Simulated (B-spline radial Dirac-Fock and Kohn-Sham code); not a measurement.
**X-ray scattering factor of Gd⁺**

System: the Gd⁺ ion, configuration [Xe] 4f7 6s1 6p1 (not the ground configuration).

These are calculated numbers from a radial atomic solver; the model is relativistic Hartree-Fock (Dirac-Fock) wave functions, averaged over the configuration. f₀ is the Fourier transform of the spherical electron density, S the Waller-Hartree incoherent function, and s = sin θ/λ.

| s (Å⁻¹) | f₀ | S |
| --- | --- | --- |
| 0 | 63.000 | 0.000 |
| 0.05 | 61.755 | 1.570 |
| 0.1 | 58.958 | 4.231 |
| 0.15 | 55.798 | 6.775 |
| 0.2 | 52.561 | 9.270 |
| 0.25 | 49.273 | 11.652 |
| 0.3 | 46.046 | 13.898 |
| 0.35 | 43.010 | 16.019 |
| 0.4 | 40.232 | 17.992 |
| 0.45 | 37.724 | 19.795 |
| 0.5 | 35.459 | 21.429 |
| 0.6 | 31.514 | 24.311 |
| 0.7 | 28.172 | 26.872 |
| 0.8 | 25.326 | 29.234 |
| 0.9 | 22.937 | 31.433 |
| 1 | 20.971 | 33.490 |
| 1.1 | 19.374 | 35.413 |
| 1.2 | 18.073 | 37.198 |
| 1.4 | 16.072 | 40.321 |
| 1.6 | 14.477 | 42.849 |
| 1.8 | 13.022 | 44.885 |
| 2 | 11.629 | 46.566 |
| 2.5 | 8.611 | 49.824 |
| 3 | 6.610 | 52.259 |
| 3.5 | 5.487 | 54.150 |
| 4 | 4.830 | 55.648 |
| 5 | 3.898 | 57.830 |
| 6 | 3.057 | 59.264 |

f₀ starts at the number of electrons, 63, and has fallen to half at s ≈ 0.60 Å⁻¹. The sum of ⟨r²⟩ over the electrons is 73.67 bohr².
